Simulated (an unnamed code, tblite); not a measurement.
Series BMe2X: vertical triplet (eV) at several levels, gas phase, relaxed structures; the unnamed code, xTB through tblite. Core potentials for I in the def2 sets, no spin–orbit coupling. xTB has no spin-polarisation term. A dash marks a value that wasn't run or was left out as unsound. The structures are stationary points that may keep the symmetry of their start. Remarks come from the PBE and PBE0 runs and from stability tests at other levels; not every state was tested. HOMO above LUMO (over both spins in singlets and doublets, within one spin in higher multiplets; at PBE or PBE0), or a gap under 0.15 eV within one spin, warns that the state may not be the lowest or that an electron is smeared out.

```csv
species,state,geometry,GFN1-xTB,GFN2-xTB,PBE-D4/def2-TZVP,r2SCAN-D4/def2-TZVP,PBE0-D4/def2-TZVP,remarks
BMe2F (C2H6BF),singlet,r2SCAN-D4/def2-SVP,6.22,5.76,5.86,6.00,6.22,–
BMe2Cl (C2H6BCl),singlet,PBE-D4/def2-SVP,5.43,4.98,5.06,5.19,5.42,–
BMe2(OH) (C2H7BO),singlet,PBE0-D4/def2-SVP,–,6.46,6.28,6.42,–,–
BMe2(CCH) (C4H7B),singlet,PBE0-D4/def2-SVP,4.32,4.16,3.98,4.00,4.17,–
BMe2(SiH3) (C2H9BSi),singlet,PBE-D4/def2-SVP,3.19,3.20,3.63,3.62,3.79,–
BMe2(CH2SiH3) (C3H11BSi),singlet,PBE0-D4/def2-SVP,5.36,5.08,5.38,5.51,5.75,gap within one spin near zero at PBE or PBE0 (triplet)
BMe2(OEt) (C4H11BO),singlet,r2SCAN-D4/def2-SVP,–,6.33,5.93,6.08,6.33,–
BMe2(PMe2) (C4H12BP),singlet,r2SCAN-D4/def2-SVP,3.37,3.42,3.09,3.03,3.16,–
BMe2(iPr) (C5H13B),singlet,PBE-D4/def2-SVP,5.25,5.02,4.99,5.06,5.31,–
```

(1) Estimate the rows for BMe2Br (C2H6BBr) (singlet, PBE0-D4/def2-SVP geometry); BMe2H (C2H7B) (singlet, PBE-D4/def2-TZVP geometry); BMe2I (C2H6BI) (singlet, PBE0-D4/def2-SVP geometry); BMe2(CN) (C3H6BN) (singlet, PBE-D4/def2-SVP geometry).

(1) 
```
          species    state          geometry  GFN1-xTB  GFN2-xTB  PBE-D4/def2-TZVP  r2SCAN-D4/def2-TZVP  PBE0-D4/def2-TZVP                                                 remarks
 BMe2Br (C2H6BBr)  singlet  PBE0-D4/def2-SVP      4.88      4.86              4.81                 4.95               5.14                                                       –
    BMe2H (C2H7B)  singlet  PBE-D4/def2-TZVP      5.42      5.25              5.24                 5.32               5.53  gap within one spin near zero at PBE or PBE0 (triplet)
   BMe2I (C2H6BI)  singlet  PBE0-D4/def2-SVP      4.75      4.80              4.36                 4.44               4.59                                                       –
BMe2(CN) (C3H6BN)  singlet   PBE-D4/def2-SVP      4.20      3.60              4.43                 4.49               4.75                                                       –
```

Over the 11 species that have every level, the mean is 4.76 at GFN1-xTB, 4.56 at GFN2-xTB, 4.62 at PBE-D4/def2-TZVP, 4.69 at r2SCAN-D4/def2-TZVP, 4.89 at PBE0-D4/def2-TZVP.

Time and hardware: various AMD EPYC, Arm Neoverse and Intel Xeon processors. PBE-D4/def2-TZVP single point in the unnamed code (39 runs, 10 to 19 atoms), 0.75 to 13 s each on 2 to 4 threads; r2SCAN-D4/def2-TZVP single point in the unnamed code (35 runs, 10 to 19 atoms), 1.4 to 20 s each on 2 to 4 threads; PBE-D4/def2-TZVP relaxation in the unnamed code (10 atoms), 6 s on 4 threads; PBE0-D4/def2-SVP relaxation in the unnamed code (5 runs, 10 to 16 atoms), 4.4 to 64 s each on 2 to 4 threads; r2SCAN-D4/def2-SVP relaxation in the unnamed code (3 runs, 10 to 18 atoms), 4.2 to 44 s each on 4 threads. The hosts were shared, so the times are rough. The unnamed code was a development build.
